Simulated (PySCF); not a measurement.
C4H10N, doublet, at a GFN2-xTB geometry.

Input for PySCF:
```python
from pyscf import gto, scf, mp

mol = gto.M(
    atom='''
C    -2.009752   -0.289132    0.112663
C    -0.636119   -0.812207    0.053839
N     0.321194    0.213426   -0.328547
C     0.445677    1.224138    0.700838
C     1.610895   -0.347834   -0.665280
H    -2.290803    0.533382   -0.513063
H    -2.757129   -0.791020    0.693956
H    -0.571884   -1.608096   -0.709548
H    -0.367182   -1.291807    1.017720
H     1.066801    2.038254    0.329806
H     0.897267    0.830341    1.626548
H    -0.543317    1.612668    0.936496
H     2.274236    0.455874   -0.982003
H     1.496887   -1.047482   -1.492590
H     2.082560   -0.875894    0.180150
''',
    basis='def2-svp',
    charge=0,
    spin=1,
    verbose=3,
)

mf = scf.UHF(mol)
mf.kernel()

pt = mp.MP2(mf, frozen=5)
pt.kernel()
print('E(MP2) = %.10f' % pt.e_tot)
```

Problem. What does this run give for the SCF-reference Mulliken (on the basis functions themselves) charges in atom order, MP2 correlation energy, nuclear repulsion energy, total energy, SCF-reference dipole moment, SCF-reference <S^2>?

Solution. 
| Item | Result |
|---|---|
| SCF-reference Mulliken (on the basis functions themselves) charges in atom order | C1 -0.11, C2 0.15, N3 -0.63, C4 0.16, C5 0.16, H6 0.06, H7 0.05, H8 0.03, H9 0.01, H10 0.03, H11 0.00, H12 0.03, H13 0.03, H14 0.03, H15 0.00 |
| MP2 correlation energy | -0.7191 Eh |
| nuclear repulsion energy | 189.9316 Eh |
| total energy | -212.2403 Eh |
| SCF-reference dipole moment | 0.72 D |
| SCF-reference <S^2> | 0.762 |

These values belong to the state on which the SCF converged, which isn't shown to be the lowest.
